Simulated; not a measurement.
Born–Oppenheimer molecular dynamics of AlFH4OSi (8 atoms, charge 0, multiplicity 1). It starts at the highest image of a converged band. Of that band: Neighbouring images differ by up to 1.5 eV, so the band resolves the path poorly. A vibrational analysis at the climbing image gives one clearly imaginary mode, 1040i cm⁻¹: a first-order saddle point.

Computed with RKS PBE-D4/6-31G* in the program.

| Property | Result |
| --- | --- |
| ensemble | NVE (velocity Verlet) |
| time step | 0.5 fs |
| steps asked | 200 |
| starting velocities drawn for | 300 K |
| seed | 11139 |

First frame:

```xyz
8
Properties=species:S:1:pos:R:3
Al -0.150 0.181 0.670
H 1.490 0.691 1.052
F 1.617 -0.059 0.072
O -1.241 -0.725 -0.299
Si -2.676 -1.360 -0.849
H -2.752 -2.824 -0.528
H -3.853 -0.675 -0.213
H -2.777 -1.187 -2.336
```

How far do the bonds stretch over the last three quarters of this one trajectory? (Pairs bonded in most of those frames.)


```
  bond  mean (Å)  spread (Å)  shortest  longest
Al1–O4     1.745       0.019      1.70     1.77
 H2–F3     0.949       0.023      0.91     0.99
O4–Si5     1.666       0.014      1.64     1.69
Si5–H6     1.507       0.034      1.46     1.56
Si5–H7     1.510       0.029      1.47     1.55
Si5–H8     1.505       0.032      1.46     1.55
```

Mean temperature of the second half: 492 K. The conserved energy stayed within 0.13 meV per atom of its start (net change -0.052 meV per atom), so the integration is sound. The kinetic energy rose, since the run started high on the potential surface and went downhill. It ends in pieces (AlH3OSi + FH), so much of that is their flight and rotation, not heat. A run of 0.1 ps of so small a system gives no equilibrium averages. The orbitals stay closed-shell, which can raise the energy where a bond breaks towards radicals; this wasn't checked here.

Time of the run: 6 min on 1 thread of Arm Neoverse V2, on a shared host, peak memory 0.12 GiB.
